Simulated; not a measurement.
Reactions of CH$_{5}$FO$_{2}$Si, SMILES `OCO[SiH2]F`.

Program: an electronic-structure code. Geometries: PBE0-D4/def2-TZVP. ΔE: electronic, gas phase. CCSD(T)/CBS is the MP2 limit (def2-TZVPP, def2-QZVPP) plus CCSD(T) − MP2 in def2-TZVPP, frozen cores. This one scheme is used for every species. DFT in def2-TZVPP. B3LYP here is the variant with VWN-RPA as its local correlation; programs differ in this. One conformer a species, not always the lowest.

| reaction | HF/CBS(def2) (kJ/mol) | B3LYP-D4 (kJ/mol) | r2SCAN-D4 (kJ/mol) | CCSD(T)/CBS(def2) (kJ/mol) |
| --- | --- | --- | --- | --- |
| `OCO[SiH2]F` + H₂ → `F[SiH3]` + `OCO` | 78 | 89 | 92 | 88 |
| `OCO[SiH2]F` + H₂ → `CO[SiH2]F` + H₂O | -79 | -67 | -62 | -74 |
| `OCO[SiH2]F` + H–F → `F[SiH2]F` + `OCO` | -56 | -45 | -48 | -44 |
| `OCO[SiH2]F` + `OB1CC1Cl` → `OCO[SiH2]O` + `FB1CC1Cl` | 48 | 46 | 45 | 47 |
| `OCO[SiH2]F` + `BCS` → `BCS[SiH2]F` + `OCO` | 55 | 38 | 34 | 37 |
| `OCO[SiH2]F` + `O[SiH2]C[SiH](O)O` → `O[SiH](O)C[SiH2]F` + `OCO[SiH2]O` | -8 | -7 | -7 | -7 |
| `OCO[SiH2]F` + `O=CO` → `O=COCO` + `O[SiH2]F` | -9 | -10 | -14 | -15 |
| `OCO[SiH2]F` + `N=C=O` → `O=C=NCO` + `O[SiH2]F` | -2 | -4 | -4 | -6 |
| `OCO[SiH2]F` + `C#CNC` → `C#CN(C)[SiH2]F` + `OCO` | 48 | 36 | 37 | 33 |
| `OCO[SiH2]F` + `O=CO[SiH3]` → `O=CO[SiH2]F` + `OCO[SiH3]` | 13 | 17 | 17 | 17 |

Largest T1 diagnostic: 0.018, for `N=C=O`.

Wall times of runs on species here (2 to 14 atoms): PBE0-D4/def2-TZVPP single point (25 runs), 0.05 to 16 s each on 2 to 4 threads, plus one NVIDIA H100 GPU for 2 of the runs; PBE0-D4/def2-TZVP vibrational analysis (19 runs), 0.15 s to 4.2 min each on 2 to 4 threads. They ran on various AMD EPYC, Arm Neoverse and Intel Xeon processors (where recorded). Some hosts and some GPUs were shared, so the times are rough. The program was a development build.
